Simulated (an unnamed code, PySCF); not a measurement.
## Bi(CH3)2Br3 in two programs

Bi(CH3)2Br3 (singlet), relaxed with PySCF 2.14.0, RKS PBE0, Bi def2-SVP with ECP60, C def2-SVP, H def2-SVP, Br def2-SVP; non-relativistic Hamiltonian with scalar-relativistic core potentials where named; density fitting; no spin-orbit coupling:

```xyz
12

Bi    0.0000    0.0000    0.0000
C     0.0000    0.0000    2.2457
H    -1.0608    0.0000    2.5203
H     0.5304   -0.9186    2.5203
H     0.5304    0.9186    2.5203
C     0.0000    0.0000   -2.2457
H    -1.0608    0.0000   -2.5203
H     0.5304    0.9186   -2.5203
H     0.5304   -0.9186   -2.5203
Br    2.6814    0.0000    0.0000
Br   -1.3407    2.3221    0.0000
Br   -1.3407   -2.3221    0.0000
```

There the HOMO–LUMO gap is 4.15 eV. 

The same geometry by the unnamed code (PBE, PAW, a periodic box with 9 Å of vacuum):

```json
{"spin-orbit coupling": "without", "gap (eV)": "2.46", "largest force component (eV/Å)": "0.31"}
```

Q: What does the run with spin-orbit coupling give?

A: gap (eV): 2.39, largest force component (eV/Å): 0.31. It took 21 s on 4 threads of Intel(R) Xeon(R) 6975P-C (Granite Rapids), on a shared host, peak memory 3.5 GiB.

The spin-orbit runs use fully relativistic datasets of their own, so changes of a few hundredths of an eV needn't come from the coupling.

No frequency check is given that shows the relaxed geometry to be a minimum.

The two programs differ in functional, so their gaps don't test each other.
